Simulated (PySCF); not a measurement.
# Lr⁶⁴⁺: ionisation energy

Lr⁶⁴⁺ [Kr] 4d3 [4d3/2^3, M_J = 3/2] → Lr⁶⁵⁺ [Kr] 4d2 [4d3/2^2, M_J = 2], as a difference of total energies. Calculation: PySCF 2.14, in an even-tempered Gaussian basis (15 s from 12 bohr⁻², ratio 2.8; 14 p from 16 bohr⁻², ratio 2.8; 9 d from 16 bohr⁻², ratio 2.8; 3 f from 58 bohr⁻², ratio 3); the two-component X2C-1e Hamiltonian. Correlated levels: [Ar] 3d10 frozen; the 88 highest virtual spinors dropped. "Screened" scales the spin-orbit matrix elements by Boettger's factors to mimic the two-electron term; Breit and QED terms are absent.

```json
{"method": "GHF (spin-free)", "ionisation energy (eV)": "4393.2"}
{"method": "GMP2 (spin-free)", "ionisation energy (eV)": "4392.9"}
{"method": "GHF (screened spin-orbit)", "ionisation energy (eV)": "4447.0"}
{"method": "GMP2 (screened spin-orbit)", "ionisation energy (eV)": "4447.4"}
```

Breit and QED terms and the two-electron picture change are absent.

The spin-free rows relax to the high-spin LS determinant and lack the spin-orbit shift.

The labels give the starting determinants; with spin-orbit coupling the two ends relaxed to ⟨J²⟩ = 3.75, ⟨L²⟩ = 7.72, ⟨S²⟩ = 2.35 and ⟨J²⟩ = 6.00, ⟨L²⟩ = 10.32, ⟨S²⟩ = 1.83.

For comparison: 4448 ± 24 eV (theoretical estimate listed by NIST; NIST Atomic Spectra Database, ionization energies).
